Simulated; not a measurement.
Compare A (`OC(F)([SiH3])S`) with its isomer B (`O[SiH](F)CS`).

Gas-phase electronic energies from the program, PBE0-D4/def2-TZVP geometries. CCSD(T)/CBS adds triple-zeta CCSD(T) − MP2 to the extrapolated MP2 energy (def2 sets, frozen cores). DFT in def2-TZVPP. B3LYP here is the variant with VWN-RPA as its local correlation; programs differ in this. Each species was taken in one conformer, which may not be the lowest.

A:

Z-matrix (Å, degrees):
```
C
F 1 1.389
Si 1 1.916 2 109.3
O 1 1.366 2 110.0 3 -120.7
S 1 1.835 2 107.6 3 121.0
H 3 1.483 1 106.8 2 60.2
H 3 1.481 1 108.2 2 179.6
H 3 1.484 1 109.5 2 -59.4
H 4 0.967 1 109.1 2 -66.0
H 5 1.342 1 95.5 2 -43.2
```

B:

Z-matrix (Å, degrees):
```
Si
F 1 1.598
C 1 1.869 2 106.2
O 1 1.629 2 110.5 3 121.5
H 1 1.477 2 108.0 3 -122.4
S 3 1.822 1 111.3 2 82.7
H 3 1.091 1 113.3 2 -152.8
H 3 1.093 1 109.5 2 -33.5
H 4 0.961 1 115.7 2 -66.9
H 6 1.343 3 96.7 1 75.2
```

(1) Which is lower in electronic energy at CCSD(T)/CBS, and by how much? (An estimate is asked.)

(2) Give E(B) − E(A) in kcal/mol with HF/def2-TZVPP, B2PLYP, PBE-D4, r2SCAN-D4, ωB97M-V, B3LYP-D4, PBE0-D4. (Estimate.)

Largest T1 diagnostic: 0.013.

Results:

(1) The calculation gave: B, by 96.0 kcal/mol.

(2) The program gave: HF/def2-TZVPP -97.8, B2PLYP -94.6, PBE-D4 -86.3, r2SCAN-D4 -92.1, ωB97M-V -93.0, B3LYP-D4 -91.9, PBE0-D4 -90.5. None reverses the order clearly.

From PBE to PBE0 (25 % exact exchange), in def2-TZVPP and without D4, E(B) − E(A) moves by −4.2 kcal/mol.

Wall-clock times of runs on species here (10 atoms): PBE-D4/def2-TZVPP single point (2 runs), 1.9 to 2 s each; B3LYP-D4/def2-TZVPP single point (2 runs), 3.6 to 3.8 s each; wB97M-V/def2-TZVPP single point (2 runs), 9 to 9.5 s each; CCSD(T)/def2-TZVPP single point (2 runs), 1.8 to 2 min each. They ran on 4 threads of Arm Neoverse V2. The hosts were shared with other jobs. The program was a development build.
